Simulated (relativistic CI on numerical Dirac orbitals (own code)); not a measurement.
**Radial parameters of Hs37+**

Calculated at this level of theory: Dirac-Coulomb-Breit CI, KLI orbitals optimised for each configuration, model QED (radiative potential, 1s self-energy scaled to tabulated hydrogen-like ionisation energies), unscaled Slater integrals (own radial code, finite nucleus).

Slater integrals F^k, G^k are unscaled and averaged over j, outside the closed core [Kr] 4d10 4f14; ζ comes from projecting the Hamiltonian with its Breit term on Σ l·s of the shell.

- 5s2.5p6.5d3: F^2(5d,5d) = 186560, F^4(5d,5d) = 129420, ζ(5d) = 104110 cm⁻¹; <r>(5d) = 0.5542, <r^2>(5d) = 0.3456 (bohr units).
- 5s2.5p6.5d2.5f: F^2(5d,5d) = 186540, F^4(5d,5d) = 129390, ζ(5d) = 104300, F^2(5d,5f) = 179230, F^4(5d,5f) = 123070, G^1(5d,5f) = 220440, G^3(5d,5f) = 142790, G^5(5d,5f) = 105020, ζ(5f) = 19075 cm⁻¹; <r>(5d) = 0.5542, <r^2>(5d) = 0.3456, <r>(5f) = 0.5814, <r^2>(5f) = 0.3833 (bohr units).
- 5s2.5p5.5d4: ζ(5p) = 1.0494e+06, F^2(5d,5d) = 186630, F^4(5d,5d) = 129470, F^2(5p,5d) = 191920, G^1(5p,5d) = 235600, G^3(5p,5d) = 151000, ζ(5d) = 104460 cm⁻¹; <r>(5p) = 0.5109, <r^2>(5p) = 0.293, <r>(5d) = 0.5539, <r^2>(5d) = 0.3453 (bohr units).

Q: Give the Racah parameters of the d shell in 5s2.5p6.5d3.

A: B = F²/49 − 5F⁴/441 = 2340 cm⁻¹ and C = 35F⁴/441 = 10271 cm⁻¹.

Averages of the first 10 configurations, taken without configuration mixing, which lowers the lowest level and can move excited configurations by several eV; other configurations of the list can lie among them:

| Configuration | Parity | States | Average energy above the lowest level (eV) |
| --- | --- | --- | --- |
| 5s2.5p6.5d3 | even | 120 | 60.3 |
| 5s2.5p6.5d2.5f | odd | 630 | 274.1 |
| 5s2.5p5.5d4 | odd | 1260 | 303.6 |
| 5s2.5p6.5d2.5g | even | 810 | 468.7 |
| 5s2.5p6.5d2.6s | even | 90 | 326.4 |
| 5s.5p6.5d4 | even | 420 | 544.8 |
| 5s2.5p6.5d.5f.6s | odd | 280 | 541.5 |
| 5s2.5p6.5d2.6p | odd | 270 | 433.3 |
| 5s.5p6.5d3.5f | odd | 3360 | 757.3 |
| 5s2.5p6.5d.5f.5g | odd | 2520 | 682.9 |

Timing: the calculation behind this needed 3.7 s of wall time on one thread of Intel Xeon Platinum 8375C (Ice Lake). The host was shared with other jobs.
